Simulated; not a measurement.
A set of 12 reactions (substitution), with CCSD(T)/CBS values in kJ/mol:

```
                                                                             reaction     ΔE
                               `N[CH2][InH][NH2]` + `O=CO` → `NCOC=O` + `[NH2][InH2]`   10.8
                                               `O=C(S)[SeH]` + NH₃ → `NC(=O)S` + H₂Se  -28.7
                                                  `CCC(N)=O` + H₂S → `CCC(=O)S` + NH₃   25.6
                                    `NC(F)(F)S` + `N[SiH3]` → `NC(F)(F)N[SiH3]` + H₂S  -47.7
                          `[SiH3]C[CH2][GeH3]` + `FCS` → `FCSC[SiH3]` + `[CH3][GeH3]`   -9.7
                               `COC(N)[SiH3]` + `[AsH3]` → `NC([SiH3])[AsH2]` + CH₃OH  -33.4
                                    `CCCCCCCCO` + `N[SiH3]` → `OCCN[SiH3]` + `CCCCCC`   30.2
                                               `C=C([SiH3])S` + HI → `C=C(S)I` + SiH₄   45.7
                                 `[SiH3]C[CH2][GeH3]` + H₂Se → `[SiH3]CC[SeH]` + GeH₄   25.2
                           `CC(C)[Te]B(O)O` + `NB(N)O` → `CC(C)OB(N)N` + `OB(O)[TeH]`   49.8
                       `C=C[SiH2]B(O)Cl` + `N=C[SeH]` → `C=C[Se]C=N` + `OB([SiH3])Cl`   25.3
`C=C[Si](N)(Cl)OC` + `O[Si](O)([SiH3])Br` → `CO[Si](O)([SiH3])Br` + `C=C[Si](N)(O)Cl`    0.1
```

Gas-phase electronic energies from the program, PBE0-D4/def2-TZVP geometries. CCSD(T)/CBS is the MP2 limit (def2-TZVPP, def2-QZVPP) plus CCSD(T) − MP2 in def2-TZVPP, frozen cores. This one scheme is used for every species. DFT in def2-TZVPP. B3LYP here is the variant with VWN-RPA as its local correlation; programs differ in this. Elements past krypton have def2 core potentials. For As, Br, Ge, I, In, Se, Te outer-core shells are correlated without core-valence functions, which leaves a few kJ/mol of doubt a bond. Scalar relativity is left out up to krypton. One conformer a species, not always the lowest.

(1) Give the mean, mean absolute and largest difference (level minus CCSD(T)/CBS, kJ/mol) for: r2SCAN-D4, ωB97X-V, ωB97M-V, B2PLYP, PBE0, B3LYP, SCS-MP2/def2-TZVPP, CCSD/def2-TZVPP, CCSD(T)/def2-TZVPP, HF/def2-QZVPP, MP2/def2-QZVPP, HF/CBS(def2), MP2/CBS(def2), CCSD/CBS(def2). (An estimate is asked.)

The largest T1 diagnostic in the set is 0.016, for `O=CO` (customary mark 0.02).

CCSD(T)/CBS is a level of theory with its own doubt, and the functionals carry their triple-zeta basis error, so these figures describe this set and don't rank the functionals.

## Answers

(1) Computed: 
| level | mean | mean absolute | largest |
| --- | --- | --- | --- |
| r2SCAN-D4 | -1.9 | 5.2 | -13.9 |
| ωB97X-V | -2.6 | 7.4 | -17.3 |
| ωB97M-V | -1.6 | 6.0 | -14.1 |
| B2PLYP | -1.5 | 4.2 | -10.0 |
| PBE0 | -1.6 | 5.7 | -12.9 |
| B3LYP | -1.6 | 6.8 | -17.7 |
| SCS-MP2/def2-TZVPP | -1.6 | 2.0 | -4.1 |
| CCSD/def2-TZVPP | -1.1 | 4.7 | -10.3 |
| CCSD(T)/def2-TZVPP | -1.1 | 3.0 | -7.0 |
| HF/def2-QZVPP | -3.8 | 13.6 | -30.9 |
| MP2/def2-QZVPP | -0.2 | 3.8 | 11.3 |
| HF/CBS(def2) | -3.8 | 13.6 | -30.8 |
| MP2/CBS(def2) | 0.3 | 4.8 | 14.2 |
| CCSD/CBS(def2) | 0.0 | 2.2 | -5.9 |

Wall-clock times of runs on species here (2 to 27 atoms): PBE0-D4/def2-TZVPP single point (43 runs), 0.25 to 12 s each on 2 to 5 threads, plus one NVIDIA H100 GPU for 8 of the runs; B97M-V/def2-TZVPP single point (29 runs), 0.55 to 15 s each on 2 to 5 threads, plus one NVIDIA H100 GPU for 3 of the runs; wB97M-V/def2-TZVPP single point (43 runs), 0.7 to 24 s each on 2 to 5 threads, plus one NVIDIA H100 GPU for 8 of the runs; MP2/def2-QZVPP single point (33 runs), 4.1 to 61 s each on 2 to 5 threads, plus one NVIDIA H100 GPU for 8 of the runs; PBE0-D4/def2-TZVP relaxation (43 runs), 0.6 to 93 s each on 2 to 5 threads, plus one NVIDIA H100 GPU for 8 of the runs; PBE0-D4/def2-TZVP vibrational analysis (27 runs), 2.9 s to 3.7 min each on 2 to 4 threads, plus one NVIDIA H100 GPU for one of the runs. They ran on various AMD EPYC, Arm Neoverse and Intel Xeon processors (where recorded). Some hosts and some GPUs were shared, and the program was a development build.
